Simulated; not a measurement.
Consider the ligand exchange at a Ga–C bond: `C[SiH2][CH2][GaH][SiH3]` + H₂S → `[SiH3][GaH][SH]` + `C[SiH2]C`.

Isolated molecules relaxed with PBE0-D4/def2-TZVP; ΔE leaves out vibrations. CCSD(T)/CBS is the MP2 limit (def2-TZVPP, def2-QZVPP) plus CCSD(T) − MP2 in def2-TZVPP, frozen cores. This one scheme is used for every species. Functionals use def2-TZVPP. HSE06 is defined as in plane-wave codes. For Ga outer-core shells are correlated without core-valence functions, which leaves a few kJ/mol of doubt a bond. Scalar relativity is left out up to krypton. Each species was taken in one conformer, which may not be the lowest.

`C[SiH2][CH2][GaH][SiH3]`:

```xyz
16

C     0.366    0.366    1.923
Si    0.652    1.676    0.615
C     0.907    0.908   -1.071
Ga   -0.664   -0.109   -1.681
Si   -1.098   -2.310   -0.782
H    -0.554   -0.195    1.739
H     1.193   -0.347    1.946
H     0.284    0.820    2.913
H     1.832    2.504    1.000
H    -0.528    2.589    0.571
H     1.140    1.695   -1.793
H     1.765    0.232   -1.000
H    -1.661    0.559   -2.702
H    -1.614   -3.262   -1.805
H    -2.134   -2.208    0.289
H     0.114   -2.917   -0.162
```

H₂S:

Cartesian coordinates in Å:
```
S 0.211 0.021 -0.582
H 0.067 -0.962 0.319
H -0.277 0.941 0.263
```

`[SiH3][GaH][SH]`:

```xyz
8

Si    0.949    0.234    0.887
Ga   -1.043    0.480   -0.436
S    -1.517   -1.072   -1.929
H     1.684   -1.006    0.515
H     0.609    0.162    2.335
H     1.857    1.397    0.686
H    -2.100    1.633   -0.387
H    -0.438   -1.828   -1.670
```

`C[SiH2]C`:

Z-matrix (Å, degrees):
```
C
Si 1 1.872
H 1 1.093 2 110.9
H 1 1.092 2 111.0 3 120.0
H 1 1.093 2 110.9 3 -120.0
C 2 1.872 1 111.5 3 60.0
H 2 1.491 1 109.5 3 -178.7
H 2 1.491 1 109.5 3 -61.3
H 6 1.092 2 111.0 1 -180.0
H 6 1.093 2 110.9 1 -60.0
H 6 1.093 2 110.9 1 60.0
```

```
      level  ΔE (kcal/mol)
LDA (SPW92)          -25.5
      HSE06          -27.2
```

(1) What does CCSD(T)/CBS give? (Estimate.)

Largest T1 diagnostic among the species: 0.014.

## Answers

(1) The program gave: -24.4 kcal/mol. The listed levels differ from it by -1.1, -2.8 kcal/mol.

Leaving LDA and LC-ωPBE aside and taking each functional with its dispersion term where it has one, the values, not all of them listed here, spread over 2.1 kcal/mol, from B97M-V to revPBE-D4. LDA lies +1.7 kcal/mol from PBE without D4. At CCSD(T), def2-SVP lies −1.4 kcal/mol from the extrapolated value and def2-TZVPP +0.3 kcal/mol.

CCSD(T)/CBS has its own doubt, a few kJ/mol and more with outer-core shells, so smaller differences from it don't rank the levels.

Wall times of runs on species here (3 to 16 atoms): revPBE-D4/def2-TZVPP single point (4 runs), 0.15 to 10 s each on 2 threads, plus one NVIDIA H100 GPU for one of the runs; PBE0-D4/def2-TZVPP single point (4 runs), 0.25 to 9.5 s each on 2 threads, plus one NVIDIA H100 GPU for one of the runs; MP2/def2-QZVPP single point (3 runs), 16 to 25 s each on 2 threads, plus one NVIDIA H100 GPU for one of the runs; PBE0-D4/def2-TZVP vibrational analysis (4 runs), 2.9 s to 2.4 min each on 2 threads, plus one NVIDIA H100 GPU for one of the runs. They ran on AMD EPYC 7R13 or Intel Xeon Platinum 8259CL (where recorded). Some hosts and some GPUs were shared, so the times are rough. The program was a development build.
